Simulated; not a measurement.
Md XXX, 72 electrons, occupied as [Xe] 4f14 5d4.

Calculated with a radial shooting solver on a logarithmic mesh with Libxc functionals: Dirac Kohn-Sham, PBE, spin-unpolarised, spherical densities, finite nucleus; open shells fill j = l - 1/2 first; Fermi nuclear charge, rms radius 5.89 fm (estimated from 0.836 A^(1/3) + 0.57 fm).

Energy parts (Ry):
| part | energy |
|---|---|
| total | -70932.0032 |
| kinetic | 92160.6163 |
| electron-nucleus | -183550.8613 |
| Hartree | 21533.8291 |
| exchange-correlation | -1075.5874 |

Orbitals (lengths in bohr, moments of r in powers of bohr; r(90%) holds 90 % of the orbital's charge):
\begin{tabular}{lrrrrrr}
orbital & occ. & eigenvalue (Ry) & r(90%) & <r> & <r^4> & <1/r> \\ \hline
1s1/2 & 2 & -10774.29 & 0.0221 & 0.01181 & 1.174e-07 & 146.4 \\
2s1/2 & 2 & -2136.487 & 0.0777 & 0.04866 & 0.00001510 & 37.89 \\
2p1/2 & 2 & -2072.321 & 0.0665 & 0.03877 & 8.323e-06 & 37.99 \\
2p3/2 & 4 & -1619.682 & 0.0819 & 0.05030 & 0.00001880 & 25.42 \\
3s1/2 & 2 & -599.1870 & 0.189 & 0.1273 & 0.0005348 & 13.62 \\
3p1/2 & 2 & -569.1064 & 0.181 & 0.1187 & 0.0004434 & 13.56 \\
3p3/2 & 4 & -462.0982 & 0.209 & 0.1393 & 0.0007989 & 10.22 \\
3d3/2 & 4 & -414.8505 & 0.186 & 0.1194 & 0.0004924 & 10.12 \\
3d5/2 & 6 & -394.4365 & 0.193 & 0.1253 & 0.0005782 & 9.519 \\
4s1/2 & 2 & -202.9583 & 0.391 & 0.2733 & 0.01019 & 5.873 \\
4p1/2 & 2 & -188.8484 & 0.391 & 0.2698 & 0.01007 & 5.773 \\
4p3/2 & 4 & -159.3015 & 0.444 & 0.3080 & 0.01676 & 4.632 \\
4d3/2 & 4 & -137.0628 & 0.444 & 0.3006 & 0.01642 & 4.466 \\
4d5/2 & 6 & -131.8012 & 0.458 & 0.3113 & 0.01871 & 4.255 \\
4f5/2 & 6 & -102.6171 & 0.445 & 0.2916 & 0.01633 & 4.032 \\
4f7/2 & 8 & -101.1212 & 0.452 & 0.2965 & 0.01734 & 3.954 \\
5s1/2 & 2 & -88.31110 & 0.745 & 0.5331 & 0.1370 & 2.802 \\
5p1/2 & 2 & -82.17812 & 0.763 & 0.5427 & 0.1497 & 2.714 \\
5p3/2 & 4 & -73.23898 & 0.846 & 0.6040 & 0.2268 & 2.309 \\
5d3/2 & 4 & -63.81470 & 0.890 & 0.6280 & 0.2739 & 2.166 \\
5d5/2 & 0 & -62.26466 & 0.912 & 0.6442 & 0.3021 & 2.093 \\
\end{tabular}

The highest occupied level is 5d3/2 at -868.24 eV. For comparison, the ionisation energy in NIST's Atomic Spectra Database is 885 eV (theoretical). In exact Kohn-Sham theory the highest level is minus the ionisation energy, but local and semilocal functionals leave it too shallow, through self-interaction and a potential that decays too fast; potentials with the right tail come closer. The density falls to 0.001 e/bohr^3 at r = 1.46 bohr. The electron density at the nucleus is 1.328e+07 e/bohr^3. Summed over all electrons, <r^2> = 8.310 bohr^2, which gives a Langevin (diamagnetic) susceptibility term of -6.58 x 10^-6 cm^3/mol.

Beside tabulated values, note that spin-unpolarised runs miss the spin-polarisation part of the exchange energy of open shells.

The calculation behind this needed 0.14 s (wall time) on one thread (processor not recorded).
